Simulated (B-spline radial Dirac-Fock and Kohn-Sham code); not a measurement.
Magnetic form factor of the 4d shell of Hs⁶⁷⁺

System: Hs⁶⁷⁺, [Kr] 4d5 (predicted ground configuration).

The run's input, task.json:

```json
{"items": [{
  "Z": 108,
  "q": 67,
  "cfg": [[1, 0, 2], [2, 0, 2], [2, 1, 6], [3, 0, 2], [3, 1, 6], [3, 2, 10], [4, 0, 2], [4, 1, 6], [4, 2, 5]],
  "A": 269,
  "rrms": 5.9666,
  "do": ["scatter"],
  "s": [0.0, 0.05, 0.1, 0.15, 0.2, 0.25, 0.3, 0.35, 0.4, 0.45, 0.5, 0.6, 0.7, 0.8, 0.9, 1.0, 1.1, 1.2, 1.4, 1.6, 1.8, 2.0, 2.5, 3.0, 3.5, 4.0, 5.0, 6.0],
  "pz": [0, 0.1, 0.15, 0.22, 0.32, 0.46, 0.68, 1.0, 1.5, 2.1, 3.2, 4.6, 6.8, 10.0, 15.0, 21.0, 31.0, 46.0, 68.0, 99.0, 150.0],
  "hv_scatter": [2000, 5000, 20000, 30000, 50000, 100000, 500000, 1000000]
}]}
```

Run with: `python xray_run.py task.json out`

These are calculated numbers from a radial atomic solver; the model is configuration-average Dirac-Fock orbitals. ⟨j_K⟩ is the integral of the 4d radial density with the spherical Bessel function j_K(4πsr), s = sin θ/λ.

```
s (Å⁻¹)    ⟨j0⟩    ⟨j2⟩    ⟨j4⟩
      0  1.0000  0.0000  0.0000
   0.05  0.9987  0.0005  0.0000
    0.1  0.9949  0.0021  0.0000
   0.15  0.9885  0.0046  0.0000
    0.2  0.9796  0.0081  0.0000
   0.25  0.9682  0.0126  0.0001
    0.3  0.9545  0.0180  0.0001
   0.35  0.9385  0.0243  0.0002
    0.4  0.9204  0.0314  0.0004
   0.45  0.9002  0.0391  0.0006
    0.5  0.8781  0.0476  0.0009
    0.6  0.8286  0.0661  0.0017
    0.7  0.7734  0.0863  0.0031
    0.8  0.7135  0.1075  0.0051
    0.9  0.6506  0.1288  0.0078
      1  0.5859  0.1495  0.0114
    1.1  0.5207  0.1691  0.0157
    1.2  0.4565  0.1869  0.0210
    1.4  0.3350  0.2152  0.0340
    1.6  0.2287  0.2316  0.0497
```

Radial moments of the shell: ⟨r²⟩ = 0.07000, ⟨r⁴⟩ = 0.007148, ⟨r⁶⟩ = 0.0009503 in powers of bohr.
